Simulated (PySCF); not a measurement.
**2-(trifluoromethyl)phenol (Oc1ccccc1C(F)(F)F, C$_{7}$H$_{5}$F$_{3}$O)**

Geometry:
```csv
atom,x (Å),y (Å),z (Å)
O1,-0.508,2.196,0.083
C2,0.107,1.003,0.036
C3,1.499,0.876,0.020
C4,2.091,-0.383,-0.028
C5,1.304,-1.532,-0.059
C6,-0.083,-1.408,-0.044
C7,-0.689,-0.154,0.002
C8,-2.188,-0.027,0.014
F9,-2.636,0.678,-1.028
F10,-2.779,-1.228,-0.037
F11,-2.627,0.578,1.121
H12,0.151,2.899,0.099
H13,2.118,1.778,0.045
H14,3.180,-0.461,-0.040
H15,1.766,-2.520,-0.096
H16,-0.717,-2.295,-0.070
```

Theory: quadratic response CAM-B3LYP/aug-cc-pVDZ first hyperpolarisability, Taylor convention, gas phase (PySCF). Geometry: PBE0-D3(BJ)/def2-SVP.

Give the tensor of the second harmonic β(−2ω;ω,ω) at 1907 nm in the axes of these coordinates.

In au, Taylor convention; rows are the first index (the induced dipole):
|  | xx | yy | zz | xy | xz | yz |
| --- | --- | --- | --- | --- | --- | --- |
| x | -101.5 | -109.9 | -62.3 | +31.8 | +0.9 | -1.6 |
| y | +30.9 | +133.6 | +38.9 | -110.2 | -1.7 | +2.6 |
| z | +0.8 | +2.6 | +5.4 | -1.7 | -61.7 | +38.5 |

Norm of βᵢ = ⅓ Σⱼ (βᵢⱼⱼ + βⱼᵢⱼ + βⱼⱼᵢ): 341.2 au, hyper-Rayleigh value 129.7 au.

The PySCF run behind this (16 atoms in its input) took 1.7 min on one thread of Intel Xeon Platinum 8488C, with a peak memory of 1.3 GiB. The host was shared with other jobs.
